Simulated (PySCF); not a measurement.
## Shieldings and the share of exact exchange

Molecule: SMILES O=C(O)[SiH2][SiH2]P, CH7O2PSi2.

Atoms are numbered as in `[O:1]=[C:2]([OH:3])[SiH2:4][SiH2:5][PH2:6]`. Each H is labelled by its parent atom.

GIAO shieldings (ppm, equivalent atoms averaged) in PySCF 2.14 on the PBE0-D3(BJ)/def2-SVP geometry, basis pcSseg-1, gas phase, non-relativistic:

```csv
functional,exact exchange (%),σ(O3),σ(Si4),σ(Si5)
BLYP,0,73.2,399.6,401.9
BP86,0,75.5,409.5,415.3
PBE,0,74.7,412.2,417.9
PBE0,25,88.2,423.8,433.1
mPW1PW91,25,87.8,420.8,430.1
BHandHLYP,50,100.2,424.8,433.6
HF,100,124.6,454.1,465.6
```

(1) Fit each shielding as a line in the percentage of exact exchange.

(2) What does the line predict for B3LYP (20 %), and what does the run give?

## Answers

(1) σ(O3) = 74.8 + 0.50 x (rms 0.8 ppm); σ(Si4) = 407.8 + 0.45 x (rms 4.6 ppm); σ(Si5) = 413.4 + 0.52 x (rms 6.0 ppm). The functionals also differ in their semilocal parts, which the line can't hold; Hartree–Fock has no correlation at all.

(2) σ(O3): 84.8 predicted, 84.3 computed; σ(Si4): 416.8 predicted, 409.4 computed; σ(Si5): 423.8 predicted, 415.1 computed ppm.

Run times: 8 timed runs behind this (inputs of 13 atoms) took 8.1 to 24 s of wall time each (median 19 s), on one thread of Arm Neoverse V1 or Arm Neoverse V2. Of these: HF/pcSseg-1 NMR shielding, 8.1 s; BHandHLYP/pcSseg-1 NMR shielding, 24 s. This isn't a like-for-like benchmark. The hosts were shared, so the times are rough.
